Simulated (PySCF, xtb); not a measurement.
Ga(Cl)3(OH2) (Cl₃GaH₂O), SMILES O.[Cl][Ga]([Cl])[Cl] (of its parts, which are bonded in the computed structure), neutral, multiplicity 1.

GFN2-xTB run with xtb at its own geometry gives an orbital gap of 4.97 eV and a dipole moment of 4.86 D.

Coordinates come from a B3LYP-D3(BJ)/def2-SVP optimisation. The structure was generated by enumeration; whether it is a known compound was not checked.

Problem. What does PySCF with PBE/def2-TZVP give? (An estimate is asked for; the answer gives what the named calculation found.)

Solution. gap 5.29 eV (levels -7.46 and -2.17 eV), dipole 4.33 D.
